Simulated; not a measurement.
Results of a calculation; reference values are marked as such.
Species: the californium ion Cf2+. Configuration: [Rn] 5f7 7s0.5 7p2.5 (fractional occupations, a model configuration).

Level of theory: scalar-relativistic Kohn-Sham, PBE, spin-unpolarised, spherical densities, finite nucleus; Fermi nuclear charge, rms radius 5.84 fm (estimated from 0.836 A^(1/3) + 0.57 fm) (a radial shooting solver on a logarithmic mesh with Libxc functionals).

Energy parts (hartree):
| part | energy |
|---|---|
| total | -32910.5344 |
| kinetic | 39782.7937 |
| electron-nucleus | -84167.1668 |
| Hartree | 12001.8713 |
| exchange-correlation | -528.0327 |

Orbitals (lengths in bohr, moments of r in powers of bohr; <r^-3> diverges for s and p1/2):
| orbital | occ. | eigenvalue (hartree) | <r> | <1/r> | <r^4> | <r^-3> |
|---|---|---|---|---|---|---|
| 1s | 2 | -4980.505 | 0.01240 | 138.0 | 1.389e-07 | - |
| 2s | 2 | -955.8063 | 0.05199 | 32.58 | 0.00001841 | - |
| 2p | 6 | -775.7435 | 0.04935 | 26.21 | 0.00001794 | 62450 |
| 3s | 2 | -247.2964 | 0.1343 | 11.93 | 0.0006471 | - |
| 3p | 6 | -198.0289 | 0.1400 | 10.17 | 0.0008122 | 15530 |
| 3d | 10 | -159.2956 | 0.1278 | 9.355 | 0.0006330 | 1622 |
| 4s | 2 | -66.38442 | 0.2889 | 5.229 | 0.01265 | - |
| 4p | 6 | -50.32637 | 0.3140 | 4.521 | 0.01816 | 4224 |
| 4d | 10 | -35.57856 | 0.3246 | 4.080 | 0.02239 | 407.3 |
| 4f | 14 | -20.47900 | 0.3155 | 3.742 | 0.02331 | 93.42 |
| 5s | 2 | -16.27436 | 0.5887 | 2.411 | 0.2090 | - |
| 5p | 6 | -11.14724 | 0.6651 | 2.060 | 0.3490 | 1077 |
| 5d | 10 | -6.12815 | 0.7666 | 1.735 | 0.6614 | 87.61 |
| 5f | 7 | -1.50400 | 1.052 | 1.242 | 3.136 | 11.50 |
| 6s | 2 | -3.34456 | 1.256 | 1.059 | 4.356 | - |
| 6p | 6 | -2.04092 | 1.525 | 0.8504 | 9.796 | 194.8 |
| 7s | 0.5 | -0.82647 | 2.887 | 0.4390 | 120.0 | - |
| 7p | 2.5 | -0.55356 | 3.621 | 0.3453 | 295.2 | 31.25 |

The highest occupied level is 7p at -15.063 eV. Summed over all electrons, <r^2> = 83.73 bohr^2, which gives a Langevin (diamagnetic) susceptibility term of -66.3 x 10^-6 cm^3/mol. The electron density at the nucleus is 1.149e+07 e/bohr^3 (large components only).

Run time: the run behind this took 0.2 s (wall time) on one thread (processor not recorded).
